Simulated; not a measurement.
Neutral silver, 47 electrons, occupied as [Kr] 4d10 4f1 (not the ground configuration). Method: Dirac Kohn-Sham, PBEsol, spin-unpolarised, spherical densities, point nucleus; open shells are shared between the two j in proportion to 2j + 1; computed with a radial shooting solver on a logarithmic mesh with Libxc functionals.

Unscreened Slater integrals over Kohn-Sham orbitals (cm^-1). Large and small components are both included. Empty in this configuration: 5s1/2.

integral,value
"F0(4f7/2,4f7/2)",11280
"F2(4f7/2,4f7/2)",6654.8
"F4(4f7/2,4f7/2)",4562.0
"F6(4f7/2,4f7/2)",3421.5
"F0(4f7/2,4f5/2)",11280
"F2(4f7/2,4f5/2)",6654.8
"F4(4f7/2,4f5/2)",4562.0
"G2(4f7/2,4f5/2)",6654.7
"G4(4f7/2,4f5/2)",4562.0
"G6(4f7/2,4f5/2)",3421.5
"F0(4f7/2,4d5/2)",13680
"F2(4f7/2,4d5/2)",182.60
"F4(4f7/2,4d5/2)",10.466
"G1(4f7/2,4d5/2)",2.9524
"G3(4f7/2,4d5/2)",1.6096
"G5(4f7/2,4d5/2)",1.0829
"F0(4f7/2,4d3/2)",13680
"F2(4f7/2,4d3/2)",176.66
"G3(4f7/2,4d3/2)",1.4712
"G5(4f7/2,4d3/2)",0.98962
"F0(4f7/2,5s1/2)",13678
"G3(4f7/2,5s1/2)",24.869
"F0(4f5/2,4f5/2)",11280
"F2(4f5/2,4f5/2)",6654.8
"F4(4f5/2,4f5/2)",4562.0
"F0(4f5/2,4d5/2)",13680
"F2(4f5/2,4d5/2)",182.60
"F4(4f5/2,4d5/2)",10.467
"G1(4f5/2,4d5/2)",2.9530
"G3(4f5/2,4d5/2)",1.6098
"G5(4f5/2,4d5/2)",1.0831
"F0(4f5/2,4d3/2)",13680
"F2(4f5/2,4d3/2)",176.66
"G1(4f5/2,4d3/2)",2.7009
"G3(4f5/2,4d3/2)",1.4716
"F0(4f5/2,5s1/2)",13678
"G3(4f5/2,5s1/2)",24.870
"F0(4d5/2,4d5/2)",143740
"F2(4d5/2,4d5/2)",70069
"F4(4d5/2,4d5/2)",45320
"F0(4d5/2,4d3/2)",144840
"F2(4d5/2,4d3/2)",70642
"G2(4d5/2,4d3/2)",70605
"G4(4d5/2,4d3/2)",45687
"F0(4d5/2,5s1/2)",86122
"G2(4d5/2,5s1/2)",15210
"F0(4d3/2,4d3/2)",145970
"F2(4d3/2,4d3/2)",71244
"F0(4d3/2,5s1/2)",86331
"G2(4d3/2,5s1/2)",14673
"F0(5s1/2,5s1/2)",70432

Cost: the calculation behind this took 0.22 s of wall time on one thread (processor not recorded).
